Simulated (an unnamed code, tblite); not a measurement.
Removing and adding an electron: AlMe2F (C2H6AlF). The state is a singlet with charge 0. Geometry: PBE-D4/def2-SVP. The unnamed code, gas phase; energy differences of separate SCF runs; the oxidised species was run as a doublet alone; the reduced species was run as a doublet alone.

Cartesian coordinates in Å:
```
Al -0.2017 -0.3162 0.5548
C 1.5156 -0.8568 -0.2123
H 2.2398 -0.0136 -0.1909
H 1.4042 -1.1448 -1.2798
H 1.9746 -1.7101 0.3264
C -1.3769 1.0736 -0.1643
H -1.7763 0.7731 -1.1574
H -0.8254 2.0248 -0.3248
H -2.2420 1.2849 0.4959
F -0.7119 -1.1149 1.9525
```

The xTB rows come from tblite.

| level | −HOMO (eV) | vertical IE (eV) | −LUMO (eV) | vertical EA (eV) | HOMO–LUMO gap (eV) | IE − EA (eV) | remarks |
| --- | --- | --- | --- | --- | --- | --- | --- |
| GFN1-xTB | 11.37 | 14.51 | 6.49 | 3.48 | 4.88 | 11.03 | – |
| GFN2-xTB | 10.29 | 13.57 | 5.94 | 3.04 | 4.36 | 10.53 | – |
| PBE-D4/def2-TZVP | 6.66 | 9.79 | 1.12 | – | 5.54 | – | – |
| PBE-D4/def2-TZVPD | 6.69 | – | 1.16 | -0.31 | 5.53 | – | HOMO above zero (-1 doublet) |
| r2SCAN-D4/def2-TZVP | 6.93 | 9.89 | 0.75 | – | 6.19 | – | – |
| r2SCAN-D4/def2-TZVPD | 6.95 | – | 0.77 | -0.47 | 6.18 | – | HOMO above zero (-1 doublet) |
| PBE0-D4/def2-TZVP | 7.96 | 10.08 | 0.34 | – | 7.62 | – | – |
| PBE0-D4/def2-TZVPD | 7.97 | – | 0.51 | -0.43 | 7.47 | – | HOMO above zero (-1 doublet) |

   A HOMO above zero means that the electron is unbound at that level or that self-interaction error raises the level; the energy of removing that electron tells which. Raw xTB energy differences between charge states are shifted by several eV; the methods need an empirical correction for them. A negative affinity means that the extra electron isn't bound; its size then hangs on the basis.

Run times (inputs of 10 atoms), on Arm Neoverse V2: r2SCAN-D4/def2-TZVPD single point in the unnamed code (2 runs), 3.3 to 15 s each on 4 threads. The times give a sense of scale. The hosts were shared with other jobs. The unnamed code was a development build.
